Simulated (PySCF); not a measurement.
PySCF input for F₃Fe, SMILES [F][Fe+]([F])[F] (connectivity only; charge and spin as stated), charge +1, multiplicity 5, HF/def2-TZVPD. Geometry optimised at PBE0-D3(BJ)/def2-SVP. The multiplicity is an assumed one; other spin states were not compared.

```python
import numpy as np
from pyscf import gto, scf, dft, lo
from pyscf.data import radii
from pyscf.prop.polarizability import uks as pol

mol = gto.M(
    atom='''
    Fe   -0.00000000    0.00000000    0.13673352
    F     0.00000000    0.00000000   -1.50990568
    F     0.00000000   -1.60520251    0.55744888
    F     0.00000000    1.60520251    0.55744888
    ''',
    basis='def2-TZVPD',
    charge=1,
    spin=4,
    max_memory=1600,
    verbose=4,
)
mf = scf.UHF(mol).density_fit(auxbasis='def2-universal-jkfit')
mf.conv_tol = 1e-10
mf.max_cycle = 100
mf.kernel()
for _ in range(3):  # follow internal instabilities
    mo, _, stable, _ = mf.stability(return_status=True, nroots=4)
    if stable:
        break
    mf.kernel(mf.make_rdm1(mo, mf.mo_occ))
mf.analyze()

dm = mf.make_rdm1()
dma, dmb = (dm[0], dm[1]) if dm.ndim == 3 else (dm / 2, dm / 2)
S, Zs, sl = mol.intor('int1e_ovlp'), mol.atom_charges(), mol.aoslice_by_atom()[:, 2:]
def atom_sum(d, blocks=sl):
    return np.array([d[p0:p1].sum() for p0, p1 in blocks])
pop = {'Mulliken': (atom_sum(np.diag(dma @ S)), atom_sum(np.diag(dmb @ S)))}
for name, c in (('lowdin', lo.orth_ao(mol, 'lowdin', pre_orth_ao=None)), ('meta_lowdin', lo.orth_ao(mol, 'meta_lowdin'))):
    c = S @ c
    pop[name] = (atom_sum(np.diag(c.T @ dma @ c)), atom_sum(np.diag(c.T @ dmb @ c)))

for name, (a, b) in pop.items():
    print(name, 'charges', (Zs - a - b).round(4), 'spin', (a - b).round(4))
PS, RS = (dma + dmb) @ S, (dma - dmb) @ S
mayer = np.array([[(PS[a:b, c:d] * PS[c:d, a:b].T + RS[a:b, c:d] * RS[c:d, a:b].T).sum() for c, d in sl] for a, b in sl])
c = S @ lo.orth_ao(mol, 'lowdin', pre_orth_ao=None)
wa, wb = c.T @ dma @ c, c.T @ dmb @ c
wiberg = np.array([[2 * (wa[a:b, e:f]**2 + wb[a:b, e:f]**2).sum() for e, f in sl] for a, b in sl])
for i in range(mol.natm):
    for j in range(i):
        if max(mayer[i, j], wiberg[i, j]) > 0.1:
            print(f'bond order {mol.atom_symbol(j)}{j + 1}-{mol.atom_symbol(i)}{i + 1}: Mayer {mayer[i, j]:.3f}, Wiberg (Lowdin) {wiberg[i, j]:.3f}')
# multipoles about the centre of nuclear charge
Zn = np.array([gto.charge(mol.atom_pure_symbol(i)) for i in range(mol.natm)])
O = Zn @ mol.atom_coords() / Zn.sum()
R = mol.atom_coords() - O
with mol.with_common_orig(O):
    r, rr = mol.intor('int1e_r'), mol.intor('int1e_rr').reshape(3, 3, mol.nao, mol.nao)
dip = (Zs @ R - np.einsum('xij,ij->x', r, dma + dmb)) * 2.541746473
q2 = np.einsum('a,ax,ay->xy', Zs, R, R) - np.einsum('xyij,ij->xy', rr, dma + dmb)
quad = (1.5 * q2 - 0.5 * np.trace(q2) * np.eye(3)) * 1.3450342
print('dipole / D', dip.round(4), 'traceless quadrupole (Buckingham) / D A', quad.round(4))
# charges fitted to the electrostatic potential on shells of 1.4 to 2.0 van der Waals radii
rv = radii.VDW[Zn]
leb = dft.LebedevGrid.MakeAngularGrid(50)[:, :3]
pts = np.vstack([p for s in (1.4, 1.6, 1.8, 2.0) for i in range(mol.natm) for p in [mol.atom_coord(i) + s * rv[i] * leb]
                 for p in [p[(np.linalg.norm(p[:, None] - mol.atom_coords(), axis=2) >= s * rv - 1e-6).all(1)]]])
A = 1 / np.linalg.norm(pts[:, None] - mol.atom_coords(), axis=2)
V = A @ Zs - np.hstack([np.einsum('gij,ij->g', mol.intor('int1e_grids', grids=p), dma + dmb) for p in np.array_split(pts, 40)])
n = mol.natm
esp = np.linalg.solve(np.block([[A.T @ A, np.ones((n, 1))], [np.ones((1, n)), np.zeros((1, 1))]]), np.r_[A.T @ V, mol.charge])[:n]
print('ESP charges', esp.round(4))
p = pol.Polarizability(mf)
p.max_cycle_cphf = 60
try:
    alpha = p.polarizability()
except RuntimeError as err:
    print('polarisability failed:', err)
```

Output:

```
PySCF version 2.14.0

[INPUT] verbose = 4
[INPUT] num. atoms = 4
[INPUT] num. electrons = 52
[INPUT] charge = 1
[INPUT] spin (= nelec alpha-beta = 2S) = 4
[INPUT] symmetry False subgroup None
[INPUT] Mole.unit = angstrom
[INPUT] Symbol           X                Y                Z      unit          X                Y                Z       unit  Magmom
[INPUT]  1 Fe     0.000000000000   0.000000000000   0.136733520000 AA    0.000000000000   0.000000000000   0.258388904848 Bohr   0.0
[INPUT]  2 F      0.000000000000   0.000000000000  -1.509905680000 AA    0.000000000000   0.000000000000  -2.853308209125 Bohr   0.0
[INPUT]  3 F      0.000000000000  -1.605202510000   0.557448880000 AA    0.000000000000  -3.033393118364   1.053425711646 Bohr   0.0
[INPUT]  4 F      0.000000000000   1.605202510000   0.557448880000 AA    0.000000000000   3.033393118364   1.053425711646 Bohr   0.0

nuclear repulsion = 270.546308149604
number of shells = 58
number of NR pGTOs = 260
number of NR cGTOs = 168
basis = def2-TZVPD
ecp = {}


[settings echo left out]
init E= -1558.8999285685
  alpha nocc = 28  HOMO = 0.075313242271825  LUMO = 0.140357952742689
  beta  nocc = 24  HOMO = -0.583160513117965  LUMO = 0.0556478783649897

WARN: HOMO 0.075313242271825 >= LUMO 0.0556478783649897

cycle= 1 E= -1547.62524476735  delta_E= 11.3  |g|= 4.41  |ddm|= 24.3
  alpha nocc = 28  HOMO = -1.54916352470342  LUMO = -1.48605334173108
  beta  nocc = 24  HOMO = -1.73799584328621  LUMO = -1.60752733249774

WARN: HOMO -1.54916352470342 >= LUMO -1.60752733249774

cycle= 2 E= -1513.57920629822  delta_E=   34  |g|= 13.3  |ddm|= 24.6
  alpha nocc = 28  HOMO = -1.51224537218543  LUMO = -1.42498227816536
  beta  nocc = 24  HOMO = -1.49313064089445  LUMO = -1.45895606321099
  HOMO = -1.49313064089  LUMO = -1.45895606321  gap/eV = 0.92994
cycle= 3 E= -1542.89435326641  delta_E= -29.3  |g|= 8.25  |ddm|= 5.22
  alpha nocc = 28  HOMO = -1.34647734646347  LUMO = -1.11632733327132
  beta  nocc = 24  HOMO = -1.31328178118311  LUMO = -1.18508871488219
  HOMO = -1.31328178118  LUMO = -1.18508871488  gap/eV = 3.48831
cycle= 4 E= -1548.4412440521  delta_E= -5.55  |g|= 6.51  |ddm|= 1.11
  alpha nocc = 28  HOMO = -1.23857738188662  LUMO = -0.950057809089006
  beta  nocc = 24  HOMO = -1.2772715522182  LUMO = -1.01626783162433
  HOMO = -1.23857738189  LUMO = -1.01626783162  gap/eV = 6.04935
cycle= 5 E= -1553.01415980383  delta_E= -4.57  |g|= 4.97  |ddm|= 1.01
  alpha nocc = 28  HOMO = -1.14083515101937  LUMO = -0.782395624115243
  beta  nocc = 24  HOMO = -1.14315516705202  LUMO = -0.969381153896315
  HOMO = -1.14083515102  LUMO = -0.969381153896  gap/eV = 4.66550
cycle= 6 E= -1554.8940915218  delta_E= -1.88  |g|= 4.23  |ddm|= 0.387
  alpha nocc = 28  HOMO = -1.12697275840408  LUMO = -0.803979667868867
  beta  nocc = 24  HOMO = -1.14458800034686  LUMO = -0.92286113082627
  HOMO = -1.1269727584  LUMO = -0.922861130826  gap/eV = 5.55416
cycle= 7 E= -1555.44823185319  delta_E= -0.554  |g|= 4.15  |ddm|= 0.294
  alpha nocc = 28  HOMO = -1.18230482188894  LUMO = -0.851079741816968
  beta  nocc = 24  HOMO = -1.18905551000405  LUMO = -0.94065919009863
  HOMO = -1.18230482189  LUMO = -0.940659190099  gap/eV = 6.57551
cycle= 8 E= -1555.29122926547  delta_E= 0.157  |g|= 4.31  |ddm|=  0.2
  alpha nocc = 28  HOMO = -1.17325305985976  LUMO = -0.820386490872283
  beta  nocc = 24  HOMO = -1.17225949073752  LUMO = -0.952052928514545
  HOMO = -1.17225949074  LUMO = -0.952052928515  gap/eV = 5.99213
cycle= 9 E= -1555.77478190097  delta_E= -0.484  |g|=  4.1  |ddm|= 0.24
  alpha nocc = 28  HOMO = -0.0563196193764405  LUMO = -0.0159190306552538
  beta  nocc = 24  HOMO = -0.409006322046324  LUMO = -0.102317819157471

WARN: HOMO -0.0563196193764405 >= LUMO -0.102317819157471

cycle= 10 E= -1547.02794036845  delta_E= 8.75  |g|= 4.86  |ddm|=  9.9
  alpha nocc = 28  HOMO = -1.05430982650304  LUMO = -0.634705530527859
  beta  nocc = 24  HOMO = -1.10790320228407  LUMO = -0.805776463838216
  HOMO = -1.0543098265  LUMO = -0.805776463838  gap/eV = 6.76294
cycle= 11 E= -1556.95600790757  delta_E= -9.93  |g|= 3.39  |ddm|= 9.88
  alpha nocc = 28  HOMO = -0.733940007333985  LUMO = -0.147462085073777
  beta  nocc = 24  HOMO = -0.700875041043796  LUMO = -0.546920832608597
  HOMO = -0.700875041044  LUMO = -0.546920832609  gap/eV = 4.18931
cycle= 12 E= -1559.91352751571  delta_E= -2.96  |g|= 0.355  |ddm|= 0.973
  alpha nocc = 28  HOMO = -0.763316299402798  LUMO = -0.083985215328298
  beta  nocc = 24  HOMO = -0.701359227258215  LUMO = -0.483308157148066
  HOMO = -0.701359227258  LUMO = -0.483308157148  gap/eV = 5.93347
cycle= 13 E= -1560.1243838509  delta_E= -0.211  |g|= 0.507  |ddm|= 0.457
  alpha nocc = 28  HOMO = -0.7967572988591  LUMO = -0.0886214654750505
  beta  nocc = 24  HOMO = -0.711171642914429  LUMO = -0.473925887575888
  HOMO = -0.711171642914  LUMO = -0.473925887576  gap/eV = 6.45579
cycle= 14 E= -1560.16540682575  delta_E= -0.041  |g|= 0.473  |ddm|= 0.0928
[...]
pop of  0 Fe 2px       0.99999 | 1.00000
pop of  0 Fe 2py       0.99999 | 1.00000
pop of  0 Fe 2pz       0.99999 | 1.00000
pop of  0 Fe 3px       0.99981 | 0.99979
pop of  0 Fe 3py       0.99947 | 0.99961
pop of  0 Fe 3pz       0.99935 | 0.99938
pop of  0 Fe 4px       0.00213 | 0.00184
pop of  0 Fe 4py       0.00166 | 0.00110
pop of  0 Fe 4pz       0.00384 | 0.00135
pop of  0 Fe 5px       0.00114 | 0.00070
pop of  0 Fe 5py       0.00173 | 0.00133
pop of  0 Fe 5pz       0.00231 | 0.00094
pop of  0 Fe 6px       0.00052 | 0.00056
pop of  0 Fe 6py       0.00061 | 0.00053
pop of  0 Fe 6pz       0.00035 | 0.00034
pop of  0 Fe 3dxy      0.98566 | 0.06015
pop of  0 Fe 3dyz      0.86274 | 0.67512
pop of  0 Fe 3dz^2     0.46764 | 0.35521
pop of  0 Fe 3dxz      0.98606 | 0.05034
pop of  0 Fe 3dx2-y2    0.92600 | 0.15972
pop of  0 Fe 4dxy      0.00914 | 0.00098
pop of  0 Fe 4dyz      0.00683 | 0.00249
pop of  0 Fe 4dz^2     0.00256 | 0.00193
pop of  0 Fe 4dxz      0.00997 | 0.00088
pop of  0 Fe 4dx2-y2    0.00648 | 0.00044
pop of  0 Fe 5dxy      0.00084 | 0.00096
pop of  0 Fe 5dyz      0.00113 | 0.00074
pop of  0 Fe 5dz^2     0.00081 | 0.00037
pop of  0 Fe 5dxz      0.00037 | 0.00045
pop of  0 Fe 5dx2-y2    0.00042 | 0.00032
pop of  0 Fe 6dxy      0.00032 | 0.00035
pop of  0 Fe 6dyz      0.00042 | 0.00034
pop of  0 Fe 6dz^2     0.00047 | 0.00028
pop of  0 Fe 6dxz      0.00028 | 0.00025
pop of  0 Fe 6dx2-y2    0.00031 | 0.00023
pop of  0 Fe 4f-3      0.00016 | 0.00017
pop of  0 Fe 4f-2      0.00004 | 0.00006
pop of  0 Fe 4f-1      0.00047 | 0.00033
pop of  0 Fe 4f+0      0.00032 | 0.00032
pop of  0 Fe 4f+1      0.00009 | 0.00009
pop of  0 Fe 4f+2      0.00010 | 0.00018
pop of  0 Fe 4f+3      0.00010 | 0.00010
pop of  1 F 1s        1.00000 | 1.00000
pop of  1 F 2s        0.96741 | 0.96498
pop of  1 F 3s        0.00160 | 0.00089
pop of  1 F 4s        0.00016 | 0.00013
pop of  1 F 5s        0.00022 | 0.00015
pop of  1 F 6s        0.00016 | 0.00008
pop of  1 F 2px       0.99330 | 0.94650
pop of  1 F 2py       0.98044 | 0.97442
pop of  1 F 2pz       0.80623 | 0.91168
pop of  1 F 3px       0.00285 | 0.00077
pop of  1 F 3py       0.00186 | 0.00125
pop of  1 F 3pz       0.00121 | 0.00025
pop of  1 F 4px       0.00066 | 0.00073
pop of  1 F 4py       0.00082 | 0.00073
pop of  1 F 4pz       0.00191 | 0.00144
pop of  1 F 5px       0.00035 | 0.00015
pop of  1 F 5py       0.00027 | 0.00016
pop of  1 F 5pz       0.00038 | 0.00012
pop of  1 F 3dxy      0.00005 | 0.00002
pop of  1 F 3dyz      0.00153 | 0.00149
pop of  1 F 3dz^2     0.00292 | 0.00249
pop of  1 F 3dxz      0.00162 | 0.00205
pop of  1 F 3dx2-y2    0.00006 | 0.00003
pop of  1 F 4dxy      0.00023 | 0.00002
pop of  1 F 4dyz      0.00081 | 0.00060
pop of  1 F 4dz^2     0.00094 | 0.00065
pop of  1 F 4dxz      0.00120 | 0.00089
pop of  1 F 4dx2-y2    0.00022 | 0.00003
pop of  1 F 5dxy      0.00037 | 0.00002
pop of  1 F 5dyz      0.00036 | 0.00024
pop of  1 F 5dz^2     0.00032 | 0.00016
pop of  1 F 5dxz      0.00070 | 0.00039
pop of  1 F 5dx2-y2    0.00035 | 0.00003
pop of  1 F 4f-3      0.00000 | 0.00000
pop of  1 F 4f-2      0.00000 | 0.00000
pop of  1 F 4f-1      0.00002 | 0.00002
pop of  1 F 4f+0      0.00003 | 0.00004
pop of  1 F 4f+1      0.00001 | 0.00003
pop of  1 F 4f+2      0.00000 | 0.00000
pop of  1 F 4f+3      0.00000 | 0.00000
pop of  2 F 1s        1.00000 | 1.00000
pop of  2 F 2s        0.96938 | 0.96324
pop of  2 F 3s        0.00247 | 0.00088
pop of  2 F 4s        0.00016 | 0.00007
pop of  2 F 5s        0.00047 | 0.00010
pop of  2 F 6s        0.00030 | 0.00007
pop of  2 F 2px       0.99242 | 0.94206
pop of  2 F 2py       0.95618 | 0.92638
pop of  2 F 2pz       0.91657 | 0.96513
pop of  2 F 3px       0.00322 | 0.00122
pop of  2 F 3py       0.00145 | 0.00106
pop of  2 F 3pz       0.00263 | 0.00165
pop of  2 F 4px       0.00060 | 0.00069
pop of  2 F 4py       0.00231 | 0.00156
pop of  2 F 4pz       0.00081 | 0.00066
pop of  2 F 5px       0.00033 | 0.00017
pop of  2 F 5py       0.00037 | 0.00022
pop of  2 F 5pz       0.00023 | 0.00016
pop of  2 F 3dxy      0.00167 | 0.00200
pop of  2 F 3dyz      0.00216 | 0.00173
pop of  2 F 3dz^2     0.00066 | 0.00063
pop of  2 F 3dxz      0.00010 | 0.00006
pop of  2 F 3dx2-y2    0.00159 | 0.00169
pop of  2 F 4dxy      0.00125 | 0.00099
pop of  2 F 4dyz      0.00114 | 0.00078
pop of  2 F 4dz^2     0.00049 | 0.00023
pop of  2 F 4dxz      0.00028 | 0.00002
pop of  2 F 4dx2-y2    0.00068 | 0.00054
pop of  2 F 5dxy      0.00073 | 0.00044
pop of  2 F 5dyz      0.00065 | 0.00035
pop of  2 F 5dz^2     0.00035 | 0.00005
pop of  2 F 5dxz      0.00043 | 0.00001
pop of  2 F 5dx2-y2    0.00029 | 0.00015
pop of  2 F 4f-3      0.00001 | 0.00001
pop of  2 F 4f-2      0.00000 | 0.00000
pop of  2 F 4f-1      0.00001 | 0.00001
pop of  2 F 4f+0      0.00001 | 0.00001
pop of  2 F 4f+1      0.00000 | 0.00000
pop of  2 F 4f+2      0.00002 | 0.00002
pop of  2 F 4f+3      0.00001 | 0.00002
pop of  3 F 1s        0.99999 | 1.00000
pop of  3 F 2s        0.97475 | 0.96909
pop of  3 F 3s        0.00214 | 0.00125
pop of  3 F 4s        0.00016 | 0.00016
pop of  3 F 5s        0.00026 | 0.00006
pop of  3 F 6s        0.00023 | 0.00004
pop of  3 F 2px       0.99468 | 0.97941
pop of  3 F 2py       0.96797 | 0.79433
pop of  3 F 2pz       0.98868 | 0.19395
pop of  3 F 3px       0.00314 | 0.00069
pop of  3 F 3py       0.00199 | 0.00073
pop of  3 F 3pz       0.00516 | 0.00042
pop of  3 F 4px       0.00041 | 0.00068
pop of  3 F 4py       0.00112 | 0.00088
pop of  3 F 4pz       0.00035 | 0.00025
pop of  3 F 5px       0.00014 | 0.00001
pop of  3 F 5py       0.00028 | 0.00006
pop of  3 F 5pz       0.00023 | 0.00004
pop of  3 F 3dxy      0.00114 | 0.00142
pop of  3 F 3dyz      0.00134 | 0.00097
pop of  3 F 3dz^2     0.00069 | 0.00088
pop of  3 F 3dxz      0.00007 | 0.00005
pop of  3 F 3dx2-y2    0.00158 | 0.00136
pop of  3 F 4dxy      0.00066 | 0.00061
pop of  3 F 4dyz      0.00069 | 0.00022
pop of  3 F 4dz^2     0.00029 | 0.00015
pop of  3 F 4dxz      0.00017 | 0.00003
pop of  3 F 4dx2-y2    0.00065 | 0.00049
pop of  3 F 5dxy      0.00041 | 0.00031
pop of  3 F 5dyz      0.00053 | 0.00020
pop of  3 F 5dz^2     0.00021 | 0.00014
pop of  3 F 5dxz      0.00031 | 0.00003
pop of  3 F 5dx2-y2    0.00037 | 0.00026
pop of  3 F 4f-3      0.00002 | 0.00001
pop of  3 F 4f-2      0.00001 | 0.00000
pop of  3 F 4f-1      0.00002 | 0.00001
pop of  3 F 4f+0      0.00002 | 0.00001
pop of  3 F 4f+1      0.00002 | 0.00000
pop of  3 F 4f+2      0.00002 | 0.00001
pop of  3 F 4f+3      0.00002 | 0.00001
In total            28.00000 | 24.00000
 [note: PySCF takes these on meta-Lowdin orbitals]
 ** Mulliken atomic charges   ( Nelec_alpha | Nelec_beta ) **
charge of  0Fe =      2.16276  (    13.41512     10.42212 )
charge of  1F =     -0.58517  (     4.77156      4.81361 )
charge of  2F =     -0.67745  (     4.86243      4.81502 )
charge of  3F =      0.09986  (     4.95089      3.94926 )

WARN: System has nonzero charge 1; the dipole moment is origin-dependent.
Location of origin: [0. 0. 0.]

Dipole moment(X, Y, Z, Debye): -0.00034,  5.24825,  3.60642
Mulliken charges [ 2.2809 -0.6426 -0.6846  0.0463] spin [ 3.0584 -0.0674  0.0192  0.9897]
lowdin charges [ 1.5898 -0.3685 -0.4259  0.2047] spin [ 2.9976 -0.0349  0.0325  1.0048]
meta_lowdin charges [ 2.1628 -0.5852 -0.6775  0.0999] spin [ 2.993  -0.042   0.0474  1.0016]
bond order Fe1-F2: Mayer 0.556, Wiberg (Lowdin) 1.430
bond order Fe1-F3: Mayer 0.519, Wiberg (Lowdin) 1.361
bond order F2-F3: Mayer 0.013, Wiberg (Lowdin) 0.184
bond order Fe1-F4: Mayer 0.110, Wiberg (Lowdin) 1.003
bond order F2-F4: Mayer -0.002, Wiberg (Lowdin) 0.147
dipole / D [-3.0000e-04  5.2483e+00  3.6064e+00] traceless quadrupole (Buckingham) / D A [[ 2.8560e+00 -2.2000e-03  3.0000e-04]
 [-2.2000e-03 -4.2610e-01  4.5599e+00]
 [ 3.0000e-04  4.5599e+00 -2.4299e+00]]
ESP charges [ 1.5919 -0.4091 -0.433   0.2501]
Isotropic polarizability 20.8016276844
Polarizability anisotropy 11.8071524128
```

The run did not converge; its last values are not results.
